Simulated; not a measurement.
A nudged elastic band was laid between two geometries of CH₈GeOSSi (13 atoms, charge 0, multiplicity 1).

These are results of RKS revPBE-D4/def2-SVP, not measurements.

```
movable images  : 5
climbing image  : yes
spring          : 5.0 eV/Å²
optimiser       : quadratic models (default)
start path      : through a guess of the saddle point
force threshold : 0.05 eV/Å
iteration limit : 60
end points      : relaxed
```

Initial state:

```xyz
13
Properties=species:S:1:pos:R:3
O -2.639 -0.668 0.181
Si -1.276 0.328 0.143
S -1.191 1.251 -1.806
C 0.290 -0.654 0.512
Ge 1.967 0.320 0.073
H -2.604 -1.359 0.866
H -1.394 1.497 1.082
H -0.974 0.071 -2.453
H 0.285 -1.602 -0.066
H 0.318 -0.926 1.590
H 2.232 0.244 -1.452
H 1.852 1.804 0.511
H 3.154 -0.340 0.833
```

Final state:

```xyz
13
Properties=species:S:1:pos:R:3
O -2.424 -0.980 0.452
Si -1.219 0.184 0.257
S -1.281 1.113 -1.707
C 0.408 -0.694 0.552
Ge 2.008 0.366 0.044
H -3.322 -0.657 0.255
H -1.404 1.361 1.176
H -0.955 -0.037 -2.363
H 0.418 -1.644 -0.024
H 0.482 -0.965 1.626
H 2.206 0.317 -1.492
H 1.842 1.840 0.499
H 3.261 -0.239 0.741
```

Q: Which bonds break or form, and what moves?

A: No bond is made or broken. The dihedral H6–O1–Si2–H7 goes from -87 to 61°.

Q: Give the energies along the band, and the barrier.

A: The forces met the threshold. The highest image is number 1 of 0 to 6, 0.1 kcal/mol above the first end and 2.5 kcal/mol above the last; the last end lies 2.4 kcal/mol below the first. The top lies less than 8 meV above the higher end, about what the thresholds resolve: that end is a shoulder or a very shallow well. A vibrational analysis at the climbing image gives one clearly imaginary mode, 128i cm⁻¹: a first-order saddle point.

```json
{"image": "0", "path coordinate (Å)": "0.00", "energy (kcal/mol)": "0.0", "dihedral H6–O1–Si2–H7 (°)": "-87"}
{"image": "1", "path coordinate (Å)": "0.77", "energy (kcal/mol)": "0.1", "dihedral H6–O1–Si2–H7 (°)": "-38"}
{"image": "2", "path coordinate (Å)": "1.05", "energy (kcal/mol)": "-0.1", "dihedral H6–O1–Si2–H7 (°)": "-12"}
{"image": "3", "path coordinate (Å)": "1.32", "energy (kcal/mol)": "-1.0", "dihedral H6–O1–Si2–H7 (°)": "14"}
{"image": "4", "path coordinate (Å)": "1.60", "energy (kcal/mol)": "-1.8", "dihedral H6–O1–Si2–H7 (°)": "37"}
{"image": "5", "path coordinate (Å)": "1.87", "energy (kcal/mol)": "-2.3", "dihedral H6–O1–Si2–H7 (°)": "53"}
{"image": "6", "path coordinate (Å)": "2.15", "energy (kcal/mol)": "-2.4", "dihedral H6–O1–Si2–H7 (°)": "61"}
```

Q: What is the geometry of the highest image?

A: 
```xyz
13
Properties=species:S:1:pos:R:3
O -2.617 -0.791 0.209
Si -1.275 0.232 0.135
S -1.217 1.148 -1.821
C 0.332 -0.700 0.437
Ge 1.971 0.356 0.063
H -2.976 -0.922 1.105
H -1.427 1.377 1.100
H -0.708 0.033 -2.418
H 0.348 -1.612 -0.196
H 0.364 -1.043 1.494
H 2.243 0.379 -1.463
H 1.800 1.809 0.582
H 3.181 -0.300 0.787
```

Time of the run: 5.5 min on 2 threads of Arm Neoverse N1 (shared host), peak memory 0.2 GiB.
